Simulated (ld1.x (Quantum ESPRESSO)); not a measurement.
## An all-electron radial function and its pseudo partner (Pa)

Columns: radius, all-electron u(r) and pseudo u(r) of the 5f shell (level -1.74 eV) of protactinium in the configuration [Xe] 4f14 5d10 6s2 5f2 6p6 6d2 7s1 7p0; LDA (PZ), scalar-relativistic, TM semilocal scheme, ld1.x (Quantum ESPRESSO) 7.5.

```tsv
r (bohr)	all-electron	pseudo
0.180	0.3442	-0.0065
0.360	0.2299	-0.0851
0.540	-0.2376	-0.3042
0.720	-0.5929	-0.5914
0.900	-0.7724	-0.7963
1.080	-0.8274	-0.8593
1.260	-0.8117	-0.8278
1.440	-0.7610	-0.7642
1.620	-0.6959	-0.6960
1.800	-0.6275	-0.6275
1.980	-0.5615	-0.5615
2.160	-0.5004	-0.5004
2.340	-0.4454	-0.4454
2.520	-0.3965	-0.3965
2.700	-0.3534	-0.3534
2.880	-0.3156	-0.3156
3.060	-0.2823	-0.2823
3.240	-0.2532	-0.2532
3.420	-0.2276	-0.2276
3.600	-0.2051	-0.2051
3.780	-0.1852	-0.1852
3.960	-0.1676	-0.1676
4.140	-0.1520	-0.1520
4.320	-0.1381	-0.1381
4.500	-0.1256	-0.1256
4.680	-0.1145	-0.1145
```

How many radial nodes do the two functions have?

The all-electron 5f function has n − l − 1 = 1; the pseudo-wave has 0, since the states of the same l below it are removed with the core.

At about which radius was the pseudo-wave matched?

1.75 bohr, where the columns begin to agree (steps of 0.18 bohr).

Is the pseudo-wave norm-conserving?

Yes: the TM semilocal scheme keeps the norm inside the radius equal to the all-electron one, which fixes the energy derivative of the logarithmic derivative at the level.

Timing: the run behind this needed 3.1 s of wall time on one thread (processor not recorded).
